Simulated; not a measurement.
The input (input.yaml):

```yaml
crystal:
  periodic: [false, false, false]
  atoms:
    - { symbol: O, position_ang: [-1.434956, -1.408658, 0.752514] }
    - { symbol: Si, position_ang: [-0.209708, -1.68924, -0.358211] }
    - { symbol: C, position_ang: [0.359839, 0.260102, -0.218122] }
    - { symbol: O, position_ang: [-0.240741, 1.022078, 0.523151] }
    - { symbol: O, position_ang: [1.405788, 0.663808, -0.963058] }
    - { symbol: H, position_ang: [-1.422837, -0.464909, 1.040287] }
    - { symbol: H, position_ang: [1.542624, 1.61682, -0.77655] }
basis:
  gaussian: { orbitals: cc-pVDZ }
hamiltonian:
  xc: b3lyp
  dispersion: d4
neb:
  order_check: false
  images: 5
  f_tol: 0.03
  max_iterations: 60
  initial_path: idpp
  final_atoms:
    - { symbol: O, position_ang: [-1.32794913, -1.46000294, 0.64551772] }
    - { symbol: Si, position_ang: [-0.04649418, -1.47422046, -0.42578734] }
    - { symbol: C, position_ang: [0.27094673, 0.51918039, -0.06172571] }
    - { symbol: O, position_ang: [-0.470128, 1.0706613, 0.73003666] }
    - { symbol: O, position_ang: [1.25281701, 1.23829395, -0.65433508] }
    - { symbol: H, position_ang: [-1.42629609, -0.54660235, 1.0181844] }
    - { symbol: H, position_ang: [1.74711268, 0.6526911, -1.25187965] }
```

Run as:

```bash
$ dft run input.yaml --threads 1 --pin off --max-ram 2048MiB --backend cpu --events-out ev --progress --plain --runs-dir out
```

Hardware: 1 thread of Intel(R) Xeon(R) Processor @ 2.70GHz, on a shared host.

Problem. Roughly how long does this run take, and how much memory?

Solution. 3.4 min, with a peak of 0.17 GiB, for 9 band iterations.
